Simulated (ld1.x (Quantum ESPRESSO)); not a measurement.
## Pseudopotential generation for Ge: TM, PBE, scalar-relativistic.

```json
{
  "Element": "germanium",
  "Generator": "ld1.x (Quantum ESPRESSO) 7.5",
  "Type": "norm-conserving Troullier–Martins (Kleinman–Bylander form)",
  "Functional": "PBE",
  "Relativity": "scalar-relativistic",
  "Frozen core": "[Ar]",
  "Valence charge": "14",
  "Reference configuration": "3d10 4s1.5 4p2.5",
  "Partial waves": "4p (bound): rc 2.20 bohr; 3d (bound): rc 1.10 bohr; 4s (bound): rc 1.45 bohr",
  "Local potential": "the s channel",
  "Core correction": "none"
}
```

All-electron outer shells of the reference configuration (PBE, scalar-relativistic, ld1.x):

```
shell  level (eV)  outermost node (bohr)  outermost maximum (bohr)
   3s     -169.40                   0.26                      0.54
   3p     -116.53                   0.23                      0.54
   3d      -30.20                      –                      0.50
   4s      -12.22                   0.77                      1.73
   4p       -4.25                   0.82                      2.19
```

Problem. Estimate the cutoffs (Ry, on a coarse ladder) from which the occupation-weighted sum of valence levels, in a spherical-Bessel basis at the reference potential, stays within 10 and 1 mRy of its value at 400 Ry.

Solution. 230 Ry and over 300 Ry.

Problem. What does a ghost test show?

Solution. No extra level below or beside the all-electron valence levels (p, d, s, f tested).

Problem. Which valence shell sets the plane-wave cutoff?

Solution. 3d: its level needs 230 Ry to come within 1 mRy, against 60 Ry for 4s.

Problem. Tests: 3d10 4s2 4p2; 3d10 4s2 4p1; 3d10 4s2 4p0; 3d10 4s0 4p0; 3d9 4s2 4p2; 3d10 4s1 4p3; 3d9 4s2 4p3. Which has the largest error in its energy relative to the reference configuration, and how large is it?

Solution. 3d9 4s2 4p3, with -769 meV (all-electron minus pseudo) on +25.67 eV.

The run behind this took 2.8 s of wall time on one thread (processor not recorded).
